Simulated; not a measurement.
`FB(S)[SiH2][SiH3]` + `BNC` → `BN(C)[SiH2][SiH3]` + `FBS`  (cleavage of the Si–B bond)

Isolated molecules relaxed with PBE0-D4/def2-TZVP; ΔE leaves out vibrations. CCSD(T)/CBS adds triple-zeta CCSD(T) − MP2 to the extrapolated MP2 energy (def2 sets, frozen cores). This one scheme is used for every species. Functionals use def2-TZVPP. B3LYP here is the variant with VWN-RPA as its local correlation; programs differ in this. One conformer a species, not always the lowest.

| level | ΔE (kcal/mol) |
| --- | --- |
| LDA (SPW92) | -7.6 |
| ωB97M-V | -11.8 |
| B2PLYP | -10.9 |
| revPBE | -4.8 |
| B3LYP | -9.0 |
| CCSD/def2-SVP | -9.2 |
| CCSD(T)/def2-SVP | -9.1 |
| CCSD/CBS(def2) | -12.0 |

Task: What does CCSD(T)/CBS give? (Best estimate.)

Result: The calculation gave: -11.7 kcal/mol. The listed levels differ from it by 4.1, -0.1, 0.8, 6.9, 2.7, 2.5, 2.6, -0.3 kcal/mol.

Task: What do rigid-rotor, harmonic-oscillator terms from PBE0-D4/def2-TZVP frequencies (298.15 K, 1 bar) make of the CCSD(T)/CBS value? (Estimate.)

Result: The calculation gave: ΔZPE = -0.8 kcal/mol, ΔH = -12.9 kcal/mol, ΔS = -18 J/(mol·K), ΔG = -11.7 kcal/mol. Modes under 50 cm⁻¹ make the entropy rough.

Largest T1 diagnostic among the species: 0.015.

Leaving LDA and LC-ωPBE aside and taking each functional with its dispersion term where it has one, the values, not all of them listed here, spread over 5.6 kcal/mol, from BHLYP-D4 to PBE-D4. LDA lies −1.8 kcal/mol from PBE without D4. At CCSD(T), def2-SVP lies +2.7 kcal/mol from the extrapolated value and def2-TZVPP −0.0 kcal/mol. From PBE to PBE0 (25 % exact exchange), in def2-TZVPP and without D4, ΔE moves by −1.8 kcal/mol.

CCSD(T)/CBS has its own doubt, a few kJ/mol and more with outer-core shells, so smaller differences from it don't rank the levels.

Wall times of runs on species here (5 to 15 atoms): PBE-D4/def2-TZVPP single point (4 runs), 0.7 to 3.7 s each; BHLYP-D4/def2-TZVPP single point (4 runs), 0.7 to 4.9 s each; CCSD(T)/def2-SVP single point (4 runs), 0.35 to 8.5 s each; B97M-V/def2-TZVPP single point (4 runs), 1.7 to 14 s each; PBE0-D4/def2-TZVP relaxation (4 runs), 3.8 to 39 s each; PBE0-D4/def2-TZVP vibrational analysis (4 runs), 15 s to 4.5 min each. They ran on 2 to 4 threads of various AMD EPYC and Arm Neoverse processors (where recorded). Some hosts were shared, so the times are rough. The program was a development build.
